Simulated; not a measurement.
A set of 12 reactions (substitution), with CCSD(T)/CBS values in kJ/mol:

| reaction | ΔE |
| --- | --- |
| `F[Si@H]1C[C@@H]1Cl` + H–F → `F[C@H]1C[Si@@H]1F` + HCl | 40.5 |
| `BOCN` + `O[SiH3]` → `BOCO[SiH3]` + NH₃ | 13.6 |
| `N/C=C(\O)F` + H₂S → `N/C=C(/F)S` + H₂O | -22.5 |
| `BCC#C` + `[OH][Al]([F])[SH]` → `BC[O][Al]([F])[SH]` + `C#C` | 82.0 |
| `C=CCB(F)F` + `[OH][InH2]` → `C=C[O][InH2]` + `CB(F)F` | 12.0 |
| `C[SiH2][SiH]([AlH2])Cl` + `COB(O)Br` → `COB(Br)OC` + `[AlH2][SiH]([SiH3])Cl` | 91.9 |
| `C[SiH2][GeH3]` + `NC(O)O` → `COC(N)O` + `[SiH3][GeH3]` | 87.2 |
| `F/C=N\CF` + `CBS` → `CBSCF` + `N=CF` | -3.9 |
| `BC=NB` + HCl → `B/N=C\Cl` + BH₃ | 51.5 |
| `C[CH2][Mg][NH2]` + H₂Se → `C[SeH]` + `[CH3][Mg][NH2]` | -18.0 |
| `N[C](F)(F)[GeH3]` + CH₃OH → `COC(N)(F)F` + GeH₄ | -38.8 |
| `COCCCl` + CH₃OH → `COCCOC` + HCl | 9.6 |

Isolated molecules relaxed with PBE0-D4/def2-TZVP; ΔE leaves out vibrations. CCSD(T)/CBS is the MP2 limit (def2-TZVPP, def2-QZVPP) plus CCSD(T) − MP2 in def2-TZVPP, frozen cores. This one scheme is used for every species. Double bonds are as drawn, so ΔE can hold a change between cis and trans. DFT in def2-TZVPP. Elements past krypton have def2 core potentials. For Br, Ge, In, Mg, Se outer-core shells are correlated without core-valence functions, which leaves a few kJ/mol of doubt a bond. Scalar relativity is left out up to krypton. Each species was taken in one conformer, which may not be the lowest.

Task: Give the mean, mean absolute and largest difference (level minus CCSD(T)/CBS, kJ/mol) for: r2SCAN-D4, PBE0-D4, ωB97X-V, ωB97M-V, B2PLYP, PBE, r2SCAN, PBE0, HF/def2-TZVPP, MP2/def2-TZVPP, CCSD(T)/def2-TZVPP, MP2/def2-QZVPP, SCS-MP2/def2-QZVPP, HF/CBS(def2). (Best estimate.)

Result: Computed: 
```json
{"level": "r2SCAN-D4", "mean": "-2.7", "mean absolute": "5.0", "largest": "-13.8"}
{"level": "PBE0-D4", "mean": "-0.9", "mean absolute": "3.5", "largest": "-7.9"}
{"level": "ωB97X-V", "mean": "-4.0", "mean absolute": "6.6", "largest": "-14.2"}
{"level": "ωB97M-V", "mean": "-2.5", "mean absolute": "4.2", "largest": "-11.9"}
{"level": "B2PLYP", "mean": "-2.3", "mean absolute": "4.7", "largest": "-10.9"}
{"level": "PBE", "mean": "-0.8", "mean absolute": "4.3", "largest": "-15.1"}
{"level": "r2SCAN", "mean": "-2.5", "mean absolute": "5.2", "largest": "-14.7"}
{"level": "PBE0", "mean": "-0.4", "mean absolute": "4.3", "largest": "-11.4"}
{"level": "HF/def2-TZVPP", "mean": "-6.1", "mean absolute": "12.0", "largest": "-27.6"}
{"level": "MP2/def2-TZVPP", "mean": "0.7", "mean absolute": "3.6", "largest": "-7.8"}
{"level": "CCSD(T)/def2-TZVPP", "mean": "-1.7", "mean absolute": "3.8", "largest": "7.9"}
{"level": "MP2/def2-QZVPP", "mean": "1.6", "mean absolute": "4.5", "largest": "10.2"}
{"level": "SCS-MP2/def2-QZVPP", "mean": "-0.4", "mean absolute": "1.9", "largest": "-7.7"}
{"level": "HF/CBS(def2)", "mean": "-6.2", "mean absolute": "11.9", "largest": "-27.1"}
```

The largest T1 diagnostic in the set is 0.017, for `[OH][InH2]` (customary mark 0.02).

CCSD(T)/CBS is a level of theory with its own doubt, and the functionals carry their triple-zeta basis error, so these figures describe this set and don't rank the functionals.

Wall times of runs on species here (2 to 16 atoms): PBE0-D4/def2-TZVPP single point (45 runs), 0.15 to 9.5 s each on 2 to 4 threads, plus one NVIDIA H100 GPU for 2 of the runs; B97M-V/def2-TZVPP single point (37 runs), 0.45 to 21 s each on 2 to 4 threads, plus one NVIDIA H100 GPU for 2 of the runs; wB97M-V/def2-TZVPP single point (45 runs), 0.55 to 33 s each on 2 to 4 threads, plus one NVIDIA H100 GPU for 2 of the runs; CCSD(T)/def2-QZVPP single point (13 runs), 0.75 s to 5.7 min each on 2 threads, plus one NVIDIA H100 GPU for 2 of the runs; PBE0-D4/def2-TZVP relaxation (45 runs), 0.6 s to 3.1 min each on 2 to 4 threads, plus one NVIDIA H100 GPU for 3 of the runs; PBE0-D4/def2-TZVP vibrational analysis (37 runs), 0.8 s to 4.3 min each on 2 to 4 threads, plus one NVIDIA H100 GPU for 3 of the runs. They ran on various AMD EPYC, Arm Neoverse and Intel Xeon processors (where recorded). Some hosts and some GPUs were shared, and the program was a development build.
